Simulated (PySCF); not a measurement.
The same groups moved round the core (azulene methoxy). Gas-phase values, no solvent. One relaxed conformer stands for each flexible species; it need not be the lowest. Strings in code marks are SMILES.

The HOMO–LUMO gap from two functionals at the same geometries (PBE0-D4/def2-SVP), both in PySCF: PBE-D3(BJ)/def2-TZVP and B3LYP-D3(BJ)/def2-TZVP. B3LYP has the VWN-RPA correlation part, as in Gaussian. 

```csv
species,PBE-D3(BJ)/def2-TZVP (eV)
`COc1cc2cccccc-2c1` (C–O–C–C torsion 0°),2.38
`COc1ccc2cccc-2cc1` (C–O–C–C torsion 0°),2.29
`COc1cccc2cccc-2c1` (C–O–C–C torsion 180°),1.77
```

Task: What does B3LYP-D3(BJ)/def2-TZVP give for each?

Result: 
- `COc1cc2cccccc-2c1` (C–O–C–C torsion 0°): 3.59
- `COc1ccc2cccc-2cc1` (C–O–C–C torsion 0°): 3.51
- `COc1cccc2cccc-2c1` (C–O–C–C torsion 180°): 2.98
Over these rows, drawn at random from the members with no instability flagged (it was tested for open shells, ions and some series alone), PBE minus B3LYP-D3(BJ): mean -1.21 eV, from -1.22 eV to -1.21 eV.
